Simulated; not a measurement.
Values are calculated unless marked as measured or tabulated.
Nb2+, 39 electrons, occupied as [Kr] 4d2 5p1 (not the ground configuration). Code: a radial shooting solver on a logarithmic mesh with Libxc functionals. Model: scalar-relativistic Kohn-Sham, PBEsol, spin-polarised, spherical densities, finite nucleus; open shells are filled with parallel spins first (spin-orbit coupling, left out, can overturn this in heavy ions); Fermi nuclear charge, rms radius 4.324 fm.

Normalised radial functions P(r) = r R(r), r in bohr:

r           4s up  4s down
0.004486   0.1162   0.1170
0.00691    0.1573   0.1583
0.01064    0.1989   0.2002
0.01653    0.2234   0.2248
0.02546    0.1951   0.1964
0.03921    0.0718   0.0723
0.0604    -0.1529  -0.1539
0.09304   -0.3568  -0.3592
0.1433    -0.2643  -0.2659
0.2208     0.2361   0.2379
0.34       0.5817   0.5854
0.5238     0.0318   0.0307
0.8068    -0.8975  -0.9035
1.253     -0.9762  -0.9754
1.93      -0.3844  -0.3786
2.972     -0.0522  -0.0508
4.578     -0.0017  -0.0016
7.052     0.0000  0.0000
10.86     0.0000  0.0000

4s up: eigenvalue -81.243 eV, 3 radial nodes at r = 0.0458, 0.185, 0.531 bohr, <r> = 1.15 bohr, 90 % of the charge inside 1.67 bohr. 4s down: eigenvalue -79.854 eV, 3 radial nodes at r = 0.0458, 0.185, 0.531 bohr, <r> = 1.14 bohr, 90 % of the charge inside 1.66 bohr.

Run time: the calculation behind this took 0.14 s of wall time on one thread (processor not recorded).
